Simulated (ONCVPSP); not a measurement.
# Before and after: ONCV potential for francium (Fr)

```
Element                 : francium (Fr)
Generator               : ONCVPSP 4.0.1
Type                    : optimised norm-conserving Vanderbilt (ONCV)
Functional              : PBE
Relativity              : scalar-relativistic
Frozen core             : [Xe] 4f14 5d10 6s2
Valence charge          : 7
Reference configuration : 6p6 7s0.75 7p0.25
Partial waves           : 7s: rc 4.00 bohr, ncon 4, nbas 8, qcut 1.5 1/bohr, 2 projectors, debl 3.4 Ha; 6p+7p: rc 3.80 bohr, ncon 4, nbas 7, qcut 4.1 1/bohr, 2 projectors; d scattering state at 0.05 Ha: rc 4.00 bohr, ncon 4, nbas 9, qcut 2 1/bohr, 3 projectors, debl 1.7 Ha; f scattering state at 0.2 Ha: rc 3.80 bohr, ncon 5, nbas 10, qcut 3 1/bohr, local
Local potential         : the f channel
Core correction         : Teter function, fcfact 2.5, rcfact 1.8
```

Change: reference 6p6 7s1; wave 6p+7p: rc 3.80 bohr, ncon 4, nbas 7, qcut 4.1 1/bohr, 2 projectors becomes 6p: rc 3.80 bohr, ncon 4, nbas 7, qcut 4.1 1/bohr, 2 projectors, debl 3.2 Ha.

Cutoffs: the cutoffs (Ha) at which the residual kinetic energy of the hardest occupied pseudo-wave falls to 1 and 0.1 mHa per electron; they do not see the model core or the augmentation charge, which bear on the density cutoff. Errors are all-electron minus pseudo energies relative to the spin-unpolarised reference configuration.

Question: What does the change do?

Answer: The potential gets neither clearly harder nor softer (3.4 Ha and 4.3 Ha → 3.4 Ha and 4.3 Ha); the bound ghosts move from p, s to s.

```tsv
quantity	base	changed
cutoff, loose	3.4 Ha	3.4 Ha
cutoff, tight	4.3 Ha	4.3 Ha
loose cutoff by channel	s 0.9 Ha, p 3.4 Ha	s 0.9 Ha, p 3.4 Ha
bound ghosts	s, p	s
GHOST(+) flags under 300 eV	s at 86.8 eV, d at 127.0 eV	p at 85.8 eV, s at 86.8 eV
largest error over its own tests, meV	-22	-193
s: phases at 4.05 bohr within 0.05 rad from the reference energy up to (Ha; the scan ends near 5)	1.0	1.0
p: phases at 3.86 bohr within 0.05 rad from the reference energy up to (Ha; the scan ends near 5)	0.3	-0.1
d: phases at 4.05 bohr within 0.05 rad from the reference energy up to (Ha; the scan ends near 5)	4.6	4.6
f: phases at 3.86 bohr within 0.05 rad from the reference energy up to (Ha; the scan ends near 5)	0.3	0.3
rms error of d²Exc/dni dnj with the model core, mHa	1.38	1.90
```

Base: The cutoffs count occupied waves only; projector 2 of the s channel, the hardest unoccupied one, needs 18 Ha at the loose tolerance. Changed file: The cutoffs count occupied waves only; projector 2 of the s channel, the hardest unoccupied one, needs 18 Ha at the loose tolerance. A true bound ghost makes a file unfit for plane-wave use even where its test errors are small: the radial tests pick states by their node count and pass the ghost by.

Run times: of two timed runs behind this, the shorter needed 10 s of wall time and the longer 11 s, on one thread (processor not recorded).
